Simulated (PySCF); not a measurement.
Order these species by their calculated properties.

All species are isolated and taken at one optimised geometry, non-relativistic unless stated. Electronic properties by PySCF.

Dipoles, sizes and rotational constants follow the conformer. The torsions of the flexible species, by atom-mapped SMILES:
- `[CH2:1]=[C:2]([CH3:3])[CH:4]1[CH2:5][CH2:6]1`: C1–C2–C4–C5 20°
- `[CH2:1]=[CH:2]/[CH:3]=[CH:4]\[CH2:5][CH3:6]`: C1–C2–C3–C4 180°, C3–C4–C5–C6 114°
- `[CH3:1][S:2][BH-:3]1[PH2+:4][BH2-:5][PH2+:6]1`: C1–S2–B3–P4 -169°
- `[CH3:1][O:2][C@@H:3]([SiH3:4])[SiH2:5][PH2:6]`: C1–O2–C3–Si4 88°, O2–C3–Si5–P6 50°, H–P6–Si5–C3 -171°, H–P6–Si5–C3 -77°
- `[CH2:1]=[CH:2][CH2:3][NH:4][C:5](=[O:6])[C:7]#[C:8][CH2:9][F:10]`: C1–C2–C3–N4 -122°, C2–C3–N4–C5 -119°, C3–N4–C5–O6 -2°

The conformers of `C1=C[C@H]2C[C@H]2C1` and `C1C[C@@H]2C[C@@H]2C1` aren't listed.

Task: Rank by vertical ionisation energy, highest first (ΔSCF CAM-B3LYP/def2-SVPD at PBE0-D3(BJ)/def2-SVP geometries).
A. `C=C(C)C1CC1`
B. `C1C=C[C@H]2C[C@H]21`
C. `CS[BH-]1[PH2+][BH2-][PH2+]1`
D. `C1(=C)CC(C1)C`
E. `C(=C)/C=C\CC`
F. `C[Si](Cl)(Cl)Cl`
G. `C1C[C@@H]2C[C@@H]2C1`

Result: F (11.57 eV), G (9.75 eV), D (9.15 eV), A (9.02 eV), B (8.75 eV), E (8.46 eV), C (8.04 eV).

Task: Rank by electronic spatial extent ⟨r²⟩ about the centre of nuclear charge, lowest first (CAM-B3LYP/def2-SVPD at PBE0-D3(BJ)/def2-SVP geometries).
A. `C[Si](Cl)(Cl)Cl`
B. `CO[C@@H]([SiH3])[SiH2]P`
C. `CC1C=CC=C1`
D. `C=C/C=C\CC`
E. `C=C1CC(C)C1`
F. `CS[BH-]1[PH2+][BH2-][PH2+]1`

Result: C (531 bohr²), E (660 bohr²), D (859 bohr²), A (1017 bohr²), F (1344 bohr²), B (1475 bohr²).

Task: By how much do the two ends of that ranking differ?

Result: By 944 bohr², between `CO[C@@H]([SiH3])[SiH2]P` and `CC1C=CC=C1`.

Task: Rank by smallest rotational constant, lowest first (PBE0-D3(BJ)/def2-SVP).
A. `CC1C=CC=C1`
B. `C1CC2(C1)CC2`
C. `CS[BH-]1[PH2+][BH2-][PH2+]1`
D. `C#CC1CCC1`
E. `C#[C][Mg][C]#C`
F. `C=CCNC(=O)C#CCF`
G. `C1C[C@H]2CC[C@@H]12`
H. `CO[C@@H]([SiH3])[SiH2]P`

Result: F (0.401 GHz), H (0.790 GHz), C (0.885 GHz), E (1.301 GHz), D (2.064 GHz), A (2.618 GHz), B (2.704 GHz), G (3.058 GHz).

Task: Rank by HOMO–LUMO gap, highest first (CAM-B3LYP/def2-SVPD at PBE0-D3(BJ)/def2-SVP geometries).
A. `C1C[C@H]2[C@@H]1CC2`
B. `CS[BH-]1[PH2+][BH2-][PH2+]1`
C. `C1C[C@@H]2C[C@@H]2C1`
D. `C=C1CC(C)C1`
E. `CC1C=CC=C1`

Result: A (10.60 eV), C (10.45 eV), D (9.65 eV), E (8.05 eV), B (7.77 eV).

Task: By how much do the two ends of that ranking differ?

Result: By 2.83 eV, between `C1C[C@H]2CC[C@@H]12` and `CS[BH-]1[PH2+][BH2-][PH2+]1`.

Task: Rank by dipole moment, highest first (CAM-B3LYP/def2-SVPD at PBE0-D3(BJ)/def2-SVP geometries).
A. `CC1C=CC=C1`
B. `[Si](Cl)(C)(Cl)Cl`
C. `C=C1CC(C)C1`
D. `C1C[C@H]2CC[C@@H]12`
E. `CO[C@@H]([SiH3])[SiH2]P`

Result: B (2.12 D), E (0.97 D), C (0.69 D), A (0.48 D), D (0.16 D).

Task: By how much do the two ends of that ranking differ?

Result: By 1.96 D, between `C[Si](Cl)(Cl)Cl` and `C1C[C@H]2CC[C@@H]12`.

Task: Rank by HOMO energy, highest first (CAM-B3LYP/def2-SVPD at PBE0-D3(BJ)/def2-SVP geometries).
A. `C=C1CC(C)C1`
B. `CC1C=CC=C1`
C. `C=C/C=C\CC`
D. `O(C)[C@H]([SiH2]P)[SiH3]`

Result: B (-7.60 eV), C (-7.72 eV), A (-8.32 eV), D (-8.52 eV).

Task: Give the two extremes of that set in hartree.

Result: `CO[C@@H]([SiH3])[SiH2]P`: -0.313 Eh; `CC1C=CC=C1`: -0.279 Eh.

Wall-clock times: PBE0-D3(BJ)/def2-SVP geometry optimisation (8 runs, 7 to 18 atoms), 5.8 s to 4 min each; TDDFT CAM-B3LYP/def2-SVPD (10 runs, 8 to 17 atoms), 25 s to 3.7 min each. They ran on one thread of various AMD EPYC, Arm Neoverse and Intel Xeon processors (where recorded). This isn't a like-for-like benchmark. Some hosts were shared with other jobs.
